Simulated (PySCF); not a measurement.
Geometry:
```json
{"atom": "In1", "x (Å)": "-0.001", "y (Å)": "-0.001", "z (Å)": "-2.865"}
{"atom": "N2", "x (Å)": "0.009", "y (Å)": "-0.029", "z (Å)": "-0.482"}
{"atom": "C3", "x (Å)": "1.023", "y (Å)": "0.519", "z (Å)": "0.191"}
{"atom": "C4", "x (Å)": "1.053", "y (Å)": "0.562", "z (Å)": "1.581"}
{"atom": "C5", "x (Å)": "-0.012", "y (Å)": "0.012", "z (Å)": "2.288"}
{"atom": "C6", "x (Å)": "-1.067", "y (Å)": "-0.562", "z (Å)": "1.581"}
{"atom": "C7", "x (Å)": "-1.014", "y (Å)": "-0.561", "z (Å)": "0.191"}
{"atom": "H8", "x (Å)": "1.837", "y (Å)": "0.931", "z (Å)": "-0.413"}
{"atom": "H9", "x (Å)": "1.902", "y (Å)": "1.019", "z (Å)": "2.094"}
{"atom": "H10", "x (Å)": "-0.021", "y (Å)": "0.028", "z (Å)": "3.380"}
{"atom": "H11", "x (Å)": "-1.921", "y (Å)": "-1.007", "z (Å)": "2.095"}
{"atom": "H12", "x (Å)": "-1.812", "y (Å)": "-1.004", "z (Å)": "-0.411"}
{"atom": "H13", "x (Å)": "1.737", "y (Å)": "0.038", "z (Å)": "-3.031"}
{"atom": "H14", "x (Å)": "-0.884", "y (Å)": "1.484", "z (Å)": "-3.097"}
{"atom": "H15", "x (Å)": "-0.861", "y (Å)": "-1.507", "z (Å)": "-3.058"}
```

[PySCF 2.14.0 with density-fitted response routines: geometry from PBE0-D3(BJ)/def2-SVP; σ from GIAO-KT2/pcSseg-1 (def2-TZVP on In); scalar relativity only through the core potential; isolated molecule; a single conformation; averaged over atoms made equivalent by symmetry, fast rotation or ring inversion]

Chemical shifts δ = σref − σ; 13C and 1H vs TMS; 15N against NH3, all at this level.

```
      atoms  nucleus  count  δ (ppm)
     H9/H11       1H      2     7.13
H13/H14/H15       1H      3     5.62
     H8/H12       1H      2        ?
      C4/C6      13C      2    120.3
         C5      13C      1    131.8
         N2      15N      1        ?
        H10       1H      1     7.51
      C3/C7      13C      2    144.0
```

Complete the table.

## Answers


- H8/H12: 8.57 ppm, hydrogen on a carbon bonded to C, N
- N2: 290.5 ppm, nitrogen bonded to 2 C, In

In is described by an effective core potential, so it has no shielding of its own here; spin–orbit effects on the atoms bonded to it, which can be large, are absent, and the values of these neighbours are rough. Shifts are as computed, not scaled to solution data. Of 1309 compounds with measured shifts, 239 miss one by over three times the rms of a fit or turn the order of signals round; such compounds aren't used in these exercises. Experimental scales use liquid or dissolved standards, which lie at an offset from isolated NH3 (liquid NH3: subtract about 20 ppm). Unscaled 15N shifts of sp2 nitrogen come out 20 to 40 ppm too high even then.

The KT2/pcSseg-1 In:def2-TZVP NMR shielding run behind this (15 atoms in its input) took 42 s (wall time) on one thread of Arm Neoverse V2, with a peak memory of 1.1 GiB. The host was shared with other jobs.
